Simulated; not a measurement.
Spin states of SbF3, started from a rough parent molecule geometry. Each multiplicity (1, 3) was relaxed separately from this start (or a copy with other small noise):

```xyz
4

Sb     0.0239     0.0350     0.8904
F     -1.2530    -0.9237    -0.3060
F     -0.2008     1.5479    -0.2913
F      1.4298    -0.6593    -0.2931
```

Charge 0. Energies are electronic, without zero-point terms. Runs at multiplicity 5 are not shown (unconverged, doubtful or too high), so this orders the listed states alone. The multiplicity alone is fixed; the spatial state is the one that the search reached.

Problem. Give the order of the spin states from PBE0/def2-TZVP with def2 ECPs (unrestricted).

Solution. Singlet < triplet. The singlet lies lowest; the triplet follows 83.0 kcal/mol above it.

| state | ΔE (kcal/mol) | <S²> | point group | bonding | Hessian |
|---|---|---|---|---|---|
| singlet | 0.0 | 0.00 | C3v | same bonds, pyramidal, angles summing to 284° | minimum |
| triplet | 83.0 | 2.01 | C2v | same bonds, T-shaped | minimum |

- singlet: distances Sb1–F2 1.886 Å, Sb1–F3 1.886 Å, Sb1–F4 1.886 Å; angles at Sb1 95, 95, 95°.
- triplet: distances Sb1–F2 1.888 Å, Sb1–F3 1.949 Å, Sb1–F4 1.949 Å; angles at Sb1 102, 102, 156°.

Spin–orbit coupling is left out, which matters for heavy atoms.
